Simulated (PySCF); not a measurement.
C2H6O2Si.
SMILES with atom numbers: `[CH2:1]=[CH:2][O:3][SiH2:4][OH:5]` (hydrogens: H6, H7 on C1; H8 on C2; H9, H10 on Si4; H11 on O5)

The same species was optimised twice, with GFN2-xTB and with PBE0-D3(BJ)/def2-SVP (PySCF), and the same property calculations (PySCF, gas phase) were run on both structures.

```tsv
coordinate	GFN2-xTB	PBE0-D3(BJ)/def2-SVP	change
O3–Si4 (Å)	1.619	1.666	+0.047
Si4–H10 (Å)	1.453	1.486	+0.033
Si4–O5 (Å)	1.627	1.658	+0.031
Si4–H9 (Å)	1.463	1.493	+0.030
C1–H7 (Å)	1.075	1.093	+0.018
C1–H6 (Å)	1.074	1.091	+0.017
C1=C2 (Å)	1.320	1.334	+0.014
C2–H8 (Å)	1.085	1.096	+0.011
C2–O3 (Å)	1.343	1.353	+0.010
O5–H11 (Å)	0.952	0.961	+0.009
C2–O3–Si4 (°)	134.4	126.9	-7.5
O3–Si4–H10 (°)	100.0	105.1	+5.1
Si4–O5–H11 (°)	121.9	118.5	-3.4
O3–Si4–H9 (°)	112.1	109.0	-3.1
H9–Si4–H10 (°)	114.5	111.5	-3.0
O5–Si4–H9 (°)	109.1	110.9	+1.8
C2–C1–H6 (°)	120.9	119.5	-1.4
H6–C1–H7 (°)	117.9	118.7	+0.8
C1–C2–O3–Si4 (°)	0	27	+27
C2–O3–Si4–O5 (°)	-60	-68	-8
```

Rotational constants: A = 7945, B = 2756, C = 2272 MHz (GFN2-xTB) against A = 7406, B = 2888, C = 2274 MHz (PBE0-D3(BJ)/def2-SVP). Point groups within 0.08 Å: C1 and C1.

On the GFN2-xTB structure: lowest singlet, TDDFT (eV) 6.86 [wB97X-D/def2-SVPD]; isotropic polarisability (au) 56.5 [wB97X-D/def2-SVPD]; HOMO (eV) -8.89 [wB97X-D/def2-SVPD]; LUMO (eV) 1.73 [wB97X-D/def2-SVPD]; dipole (D) 1.56 [wB97X-D/def2-SVPD]; C1s of C1 (eV) 289.91 [delta-SCF UKS SCAN, pcX-2 on the ionised atom, pcseg-1 elsewhere, spin-free X2C]; C1s of C2 (eV) 292.23 [delta-SCF UKS SCAN, pcX-2 on the ionised atom, pcseg-1 elsewhere, spin-free X2C]; O1s of O3 (eV) 538.67 [delta-SCF UKS SCAN, pcX-2 on the ionised atom, pcseg-1 elsewhere, spin-free X2C]; Si1s of Si4 (eV) 1847.90 [delta-SCF UKS SCAN, pcX-2 on the ionised atom, pcseg-1 elsewhere, spin-free X2C]; Si2p of Si4 (eV) 108.06 [delta-SCF UKS SCAN, pcX-2 on the ionised atom, pcseg-1 elsewhere, spin-free X2C]; O1s of O5 (eV) 538.88 [delta-SCF UKS SCAN, pcX-2 on the ionised atom, pcseg-1 elsewhere, spin-free X2C].

Q: What do these properties become on the PBE0-D3(BJ)/def2-SVP structure?

A: 
| property | level | on GFN2-xTB | on PBE0-D3(BJ)/def2-SVP | change |
| --- | --- | --- | --- | --- |
| lowest singlet, TDDFT (eV) | wB97X-D/def2-SVPD | 6.86 | 6.78 | -0.08 |
| isotropic polarisability (au) | wB97X-D/def2-SVPD | 56.5 | 58.0 | +1.5 |
| HOMO (eV) | wB97X-D/def2-SVPD | -8.89 | -8.87 | +0.02 |
| LUMO (eV) | wB97X-D/def2-SVPD | 1.73 | 1.67 | -0.06 |
| dipole (D) | wB97X-D/def2-SVPD | 1.56 | 1.81 | +0.25 |
| energy, GFN2-xTB geometry as zero (kcal/mol) | wB97X-D/def2-SVPD | 0.0 | -3.0 | -3.0 |
| C1s of C1 (eV) | delta-SCF UKS SCAN, pcX-2 on the ionised atom, pcseg-1 elsewhere, spin-free X2C | 289.91 | 289.97 | +0.06 |
| C1s of C2 (eV) | delta-SCF UKS SCAN, pcX-2 on the ionised atom, pcseg-1 elsewhere, spin-free X2C | 292.23 | 292.21 | -0.02 |
| O1s of O3 (eV) | delta-SCF UKS SCAN, pcX-2 on the ionised atom, pcseg-1 elsewhere, spin-free X2C | 538.67 | 538.63 | -0.04 |
| Si1s of Si4 (eV) | delta-SCF UKS SCAN, pcX-2 on the ionised atom, pcseg-1 elsewhere, spin-free X2C | 1847.90 | 1848.19 | +0.29 |
| Si2p of Si4 (eV) | delta-SCF UKS SCAN, pcX-2 on the ionised atom, pcseg-1 elsewhere, spin-free X2C | 108.06 | 108.32 | +0.26 |
| O1s of O5 (eV) | delta-SCF UKS SCAN, pcX-2 on the ionised atom, pcseg-1 elsewhere, spin-free X2C | 538.88 | 538.90 | +0.02 |

The heavy atoms differ by 0.103 Å rms after alignment. Among all bonds O3–Si4 changes most (+0.047 Å). Changes are differences of the printed values. Neither structure is proved a minimum here.

Shape of the structure used: `[CH2:1]=[CH:2][O:3][SiH2:4][OH:5]`: C1–C2–O3–Si4 27°, C2–O3–Si4–O5 -68°, H–O5–Si4–O3 179°.

wB97X-D is run here without its empirical dispersion term; that term would change no orbital, density or response property at a fixed geometry.

Time and hardware: 5 timed runs behind this (inputs of 11 atoms) took 13 to 32 s of wall time each (median 26 s), on one thread (processor not recorded). For example: TDDFT wB97X-D/def2-SVPD (2 runs), 13 to 26 s each; PBE0-D3(BJ)/def2-SVP geometry optimisation, 26 s. This isn't a like-for-like benchmark.
